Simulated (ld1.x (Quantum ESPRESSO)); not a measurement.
## Logarithmic derivatives: Yb (Z = 70), TM

ld1.x (Quantum ESPRESSO) 7.5 input, shortened:

```
&input
   title='Yb', zed=70., rel=1, dft='PBESOL', iswitch=3,
   config='[Xe] 4f13 5d1 6s2 6p0'
 /
 &inputp
   pseudotype=2, tm=.true., lloc=1,
   nlcc=.true., new_core_ps=.true., rcore=2.60
 /
3
6S  1  0   2.00   0.00  3.40  3.40  0.0
5D  3  2   1.00   0.00  3.00  3.00  0.0
6P  2  1   0.00   0.00  3.50  3.50  0.0
 &test
   configts(1)='5d1 6s2 6p0'
 /
```

The phase is arctan(r·u′/u) with u = r·R(r), unwrapped; energies in Ry, scanned from -2 to 5 Ry. A pole is an energy at which the radial function vanishes at the test radius. The pseudo phase is shifted by a multiple of π to meet the all-electron one at the reference energy, and phase errors are pseudo minus all-electron; the curves can meet again beyond the range given. Levels narrower than the energy grid can be missing from the lists of poles.

Task: For each channel, where are the poles, and over which energies does the pseudopotential scatter like the atom?

Result:

```json
{"channel": "s", "radius (bohr)": "3.79", "reference energy (Ry)": "-0.34", "poles, all-electron": "0.41, 4.46", "poles, pseudo": "0.35, 1.97", "unbroken range about the reference energy with phases within 0.05 rad": "below 0.7", "phase error 1 Ry above the reference energy (rad)": "-0.049"}
{"channel": "p", "radius (bohr)": "3.79", "reference energy (Ry)": "-0.10", "poles, all-electron": "1.25", "poles, pseudo": "1.10, 3.90", "unbroken range about the reference energy with phases within 0.05 rad": "below 1.4", "phase error 1 Ry above the reference energy (rad)": "-0.026"}
{"channel": "d", "radius (bohr)": "3.79", "reference energy (Ry)": "-0.14", "poles, all-electron": "0.10, 2.85", "poles, pseudo": "0.12, 3.92", "unbroken range about the reference energy with phases within 0.05 rad": "below 0.5", "phase error 1 Ry above the reference energy (rad)": "+0.170"}
```

Phases in the p channel:

```csv
E (Ry),all-electron,pseudo
-2.00,1.378,1.365
-1.76,1.357,1.349
-1.52,1.335,1.329
-1.28,1.307,1.302
-1.04,1.269,1.264
-0.80,1.212,1.207
-0.56,1.116,1.112
-0.32,0.921,0.919
-0.08,0.399,0.399
0.16,-0.638,-0.650
0.40,-1.175,-1.193
0.64,-1.377,-1.398
0.88,-1.479,-1.505
1.12,-1.544,-1.577
1.36,-1.592,-1.639
1.60,-1.634,-1.706
1.84,-1.675,-1.800
2.08,-1.721,-1.994
2.32,-1.782,-2.728
2.56,-1.875,-4.084
2.80,-2.055,-4.434
3.04,-2.548,-4.556
3.28,-3.655,-4.620
3.52,-4.226,-4.663
3.76,-4.425,-4.696
4.00,-4.521,-4.723
4.24,-4.577,-4.750
4.48,-4.616,-4.778
4.72,-4.644,-4.810
4.96,-4.667,-4.853
```

The calculation behind this needed 2.9 s of wall time on one thread (processor not recorded).
